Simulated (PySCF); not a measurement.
A PySCF script (with the pyscf-properties extension) for the NMR shieldings of Ge(OEt)2H2 ([H][Ge]([H])([O]CC)[O]CC, C4H12GeO2), on a PBE0-D3(BJ)/def2-SVP geometry:

```python
import basis_set_exchange as bse
import numpy as np
from pyscf import gto, dft
from pyscf.prop import nmr

atoms = """
Ge   -1.629529   -0.464564   -0.951701
O    -1.846854    0.684953    0.378969
C    -1.654099    0.301189    1.719438
C    -0.199810    0.350750    2.142608
H    -2.246749    0.993391    2.342204
H    -2.063552   -0.713374    1.903485
H    -0.102946    0.141815    3.219454
H     0.403965   -0.385545    1.590031
H     0.218944    1.350224    1.948662
O     0.096707   -0.827390   -1.161227
C     1.001263    0.196004   -1.511434
C     2.413402   -0.320453   -1.361435
H     0.826340    0.523060   -2.555807
H     0.855092    1.087358   -0.870947
H     3.146549    0.450630   -1.643437
H     2.602543   -0.620510   -0.320061
H     2.568627   -1.201392   -2.002171
H    -2.184546    0.262324   -2.183848
H    -2.268109   -1.815010   -0.598193
"""
names = {"Ge": "pcSseg-2", "O": "pcSseg-1", "C": "pcSseg-1", "H": "pcSseg-1"}
basis = {el: gto.basis.parse(bse.get_basis(n, elements=[el], fmt="nwchem")) for el, n in names.items()}
mol = gto.M(atom=atoms, basis=basis, charge=0, verbose=0)
mf = dft.RKS(mol, xc="PBE0")
mf.grids.level = 2
mf.grids.alignment = dft.numint.BLKSIZE   # the property module wants whole blocks of grid points
mf.conv_tol = 1e-9
mf.kernel()

calc = nmr.RKS(mf)   # GIAO
C = mf.mo_coeff
Co = C[:, mf.mo_occ > 0]
resp = mf.gen_response(singlet=True, hermi=2)
def vind(x):   # induced exchange potential for any number of trial vectors
    d = np.einsum("pi,xij,qj->xpq", C, 2 * x.reshape(-1, C.shape[1], Co.shape[1]), Co, optimize=True)
    return np.einsum("xpq,pi,qj->xij", resp(d - d.transpose(0, 2, 1)), C, Co, optimize=True).ravel()
mo1, _ = nmr.rhf.solve_mo1(calc, with_cphf=vind)
sigma = calc.kernel(mo1)
for i, s in enumerate(sigma):   # ppm
    print("%2d %-2s %9.2f" % (i, mol.atom_pure_symbol(i), np.trace(s) / 3))
```

Task: Give the expected output.

Result: 
```
 0 Ge   1324.38
 1 O     264.21
 2 C     118.21
 3 C     162.83
 4 H      27.26
 5 H      27.55
 6 H      30.33
 7 H      29.69
 8 H      29.80
 9 O     259.00
10 C     122.72
11 C     164.00
12 H      27.62
13 H      27.36
14 H      30.27
15 H      29.93
16 H      29.80
17 H      25.95
18 H      26.04
```

These numbers come from an equivalent density-fitted implementation of the same equations, which agrees with the script to about 0.01 ppm for H and up to a few tenths of a ppm for heavy atoms, so last digits may differ.

Relativistic effects, spin–orbit coupling among them, are left out; they matter for Ge and for the light atoms bonded to it.

Size and cost of the density-fitted run: 225 basis functions, 46 s wall time on 1 thread of an Arm Neoverse V2, shared host; peak memory 1.2 GiB.
